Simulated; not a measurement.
A geometry optimisation was started from the structure below. C2H7Si (intended: SMILES [CH2][SiH2]C), torsions set: C1-Si2-C3-H8 = -60 deg, H4-C1-Si2-C3 = 90 deg.

```xyz
10

C      1.3418     0.9838    -0.3975
Si    -0.0818    -0.1417    -0.7297
C     -0.9065    -0.6023     0.9222
H      2.3369     0.6214    -0.2190
H      1.2461     2.0538    -0.3691
H     -1.0880     0.5198    -1.5802
H      0.3844    -1.3493    -1.4265
H     -0.2073    -1.1073     1.5845
H     -1.7585    -1.2613     0.7725
H     -1.2671     0.2831     1.4427
```
Charge 0, spin multiplicity 2.

Method: PBE0/def2-TZVP, unrestricted.

After 5 energy evaluations the energy has fallen by 0.63 kcal/mol and the intended bonds are there. The end point (Cs): probably a shallow saddle point (37i cm⁻¹; another run reaches a lower structure with the same bonds). The set torsions now read -60, 88°.

Final geometry:
Bond lengths (Å): C1–Si2 1.845, C1–H4 1.086, C1–H5 1.086, Si2–C3 1.877, Si2–H6 1.490, Si2–H7 1.491, C3–H8 1.092, C3–H9 1.093, C3–H10 1.092; angles (°): Si2–C1–H4 122.8, Si2–C1–H5 122.8, H4–C1–H5 114.4, C1–Si2–C3 112.5, C1–Si2–H6 109.0, C1–Si2–H7 109.0, C3–Si2–H6 109.0, C3–Si2–H7 109.0, H6–Si2–H7 108.4, Si2–C3–H8 110.9, Si2–C3–H9 110.3, Si2–C3–H10 110.9, H8–C3–H9 108.2, H8–C3–H10 108.2, H9–C3–H10 108.2.

At the end point <S²> = 0.75. Bonds are judged by distance (1.2 times the sum of covalent radii, 1.32 for bridging hydrogen, 1.5 where pieces are held stiffly; atoms across a flat four-ring of two O, N, S or halogen bridges, and doubly bridged s-block atoms, are not joined).
